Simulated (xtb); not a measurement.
Cl2In (SMILES [Cl][In+][Cl]), charge +1, singlet, from a rough starting geometry (GFN-xTB shapes and energies of metal compounds can be far from the true ones).

xtb was given this input:
```
$ xtb mol.xyz --gfn 2 --chrg 1 --opt vtight --json

# file mol.xyz
3

In    -0.01080026    -0.00737989     0.02668809
Cl     1.62817865     0.41351594    -1.63021557
Cl    -1.55445130    -0.40245743     1.59557871
```

Q: Give the HOMO-LUMO gap at the level GFN2-xTB run with xtb.

A: 2.22 eV

Q: Predict the total energy at the end of the optimisation from GFN2-xTB.

A: -9.936021 Ha
